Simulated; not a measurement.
Values are calculated unless marked as measured or tabulated.
Correlation energies from several functionals, in hartree. Species: Yb [Xe] 4f14 6s2; Mt4+ [Rn] 5f14 6d5; F2+ [He] 2s2 2p3; Ge3+ [Ar] 3d10 4s1; Kr3+ [Ar] 3d10 4s2 4p3. Code: a radial shooting solver on a logarithmic mesh with Libxc functionals. Model: non-relativistic Kohn-Sham, PBE, spin-polarised, spherical densities, point nucleus. Every spin shell is full or empty, so the densities are truly spherical. Functionals are evaluated on that one density, not self-consistently.

functional,Yb,Mt4+,F2+,Ge3+,Kr3+
PW92,-7.1096,-11.601,-0.48652,-2.7115,-3.0856
Wigner,-3.7651,-5.6431,-0.27791,-1.5365,-1.6971
PBE,-4.1272,-7.0154,-0.19438,-1.4261,-1.6290
LYP,-3.7358,-5.9026,-0.21837,-1.4364,-1.6224
P86,-4.6532,-7.8343,-0.21431,-1.6166,-1.8552
OP (B88),-3.6472,-5.8282,-0.22042,-1.3925,-1.5618
TPSS,-4.1278,-7.0079,-0.19976,-1.4277,-1.6322
Tao-Mo,-4.0284,-6.8931,-0.16787,-1.3625,-1.5580

Time and hardware: 5 timed runs behind this took 0.15 to 0.5 s of wall time each (median 0.26 s), on one thread (processor not recorded).
